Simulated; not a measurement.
Several starts with the same atoms were relaxed. BH2. Multiplicity 2 throughout.

The numbers are results of PBE/def2-TZVP, unrestricted as run, not measurements.

|  | start | first stationary point | final structure | point group | ΔE (kcal/mol) |
|---|---|---|---|---|---|
| A | linear | first-order saddle (D∞h; linear; against the end: sorted bond angles differing by up to 50°) | same bonds, bent, 130° | C2v | 0.0 |
| B | bent 90 | minimum | same bonds, bent, 130° | C2v | 0.0 |
| C | bent 120 | minimum | same bonds, bent, 130° | C2v | 0.0 |
| D | bent 150 | minimum | same bonds, bent, 130° | C2v | 0.0 |

A symmetric start tends to keep its symmetry and may stop on a saddle point; such points were followed down their imaginary modes. ΔE is the electronic energy of the final structure above the lowest one found. Bonds are judged by distance (1.2 times the sum of covalent radii, 1.32 for bridging hydrogen, 1.5 where pieces are held stiffly; atoms across a flat four-ring of two O, N, S or halogen bridges, and doubly bridged s-block atoms, are not joined). A few starts can't show that the lowest structure is among them.
A: Runs at its linear first point give bends that are not degenerate, as for one component of a Π or Δ state.
